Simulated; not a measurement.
Program: an electronic-structure code. Geometries: PBE0-D4/def2-TZVP. ΔE: electronic, gas phase. CCSD(T)/CBS is the MP2 limit (def2-TZVPP, def2-QZVPP) plus CCSD(T) − MP2 in def2-TZVPP, frozen cores. This one scheme is used for every species. Functionals use def2-TZVPP. Each species was taken in one conformer, which may not be the lowest.

Reaction (ligand exchange at the Al–N bond): `[F][AlH][NH]C[SiH3]` + H₂S → `[F][AlH][SH]` + `NC[SiH3]`

`[F][AlH][NH]C[SiH3]`:

Cartesian coordinates in Å:
```
F 0.394 1.282 -2.768
Al -0.020 1.949 -1.315
N 0.238 0.954 0.115
C 0.741 -0.413 0.189
Si -0.575 -1.589 0.861
H -0.612 3.400 -1.239
H -0.019 1.315 1.022
H 1.654 -0.479 0.795
H 1.025 -0.747 -0.813
H -0.045 -2.969 1.045
H -1.047 -1.078 2.179
H -1.733 -1.626 -0.071
```

H₂S:

Z-matrix (Å, degrees):
```
S
H 1 1.341
H 1 1.341 2 92.3
```

`[F][AlH][SH]`:

Cartesian coordinates in Å:
```
F -1.173 1.279 1.249
Al -0.251 0.537 0.106
S 0.267 -1.535 0.483
H 0.201 1.333 -1.169
H 0.957 -1.613 -0.669
```

`NC[SiH3]`:

```xyz
10

N    -0.236    0.994    1.117
C     0.163    0.649   -0.242
Si    0.191   -1.223   -0.454
H    -1.177    0.675    1.309
H    -0.226    1.996    1.260
H     1.185    1.005   -0.411
H    -0.454    1.098   -1.037
H    -1.138   -1.782   -0.076
H     1.229   -1.841    0.410
H     0.462   -1.571   -1.876
```

```csv
species,BLYP-D4 energy (Eh)
`[F][AlH][NH]C[SiH3]`,-728.99649
H₂S,-399.40067
`[F][AlH][SH]`,-741.85007
`NC[SiH3]`,-386.55164
```

Work out ΔE.

ΔE = (-741.85007) + (-386.55164) − (-728.99649) − (-399.40067) = -0.00455 Eh = -2.9 kcal/mol. CCSD(T)/CBS gives -4.6 kcal/mol.

Largest T1 diagnostic among the species: 0.012.

At CCSD(T), def2-SVP lies +2.1 kcal/mol from the extrapolated value and def2-TZVPP +0.7 kcal/mol. The D4 term adds +1.0 kcal/mol with B3LYP and +0.6 kcal/mol with PBE0; it sums over pairs of atoms, weighted by their polarisabilities, and B3LYP, whose exchange is more repulsive, gets the larger term.

B3LYP here is the variant with VWN-RPA as its local correlation; programs differ in this.

Wall times of runs on species here (3 to 12 atoms): CCSD(T)/def2-SVP single point (4 runs), 0.15 to 5.5 s each on 2 to 4 threads; BLYP-D4/def2-TZVPP single point (4 runs), 0.2 to 1.6 s each on 2 to 4 threads; MP2/def2-QZVPP single point (2 runs), 14 to 21 s each on 2 to 4 threads; PBE0-D4/def2-TZVP relaxation (4 runs), 0.6 to 35 s each on 2 to 4 threads; PBE0-D4/def2-TZVP vibrational analysis (4 runs), 2.9 s to 2.3 min each on 2 to 4 threads; CCSD(T)/def2-QZVPP single point (2 runs), 8 s to 4.3 min each on 2 threads. They ran on Arm Neoverse V2 or Intel Xeon 6975P-C (where recorded). Some hosts were shared, so the times are rough. The program was a development build.
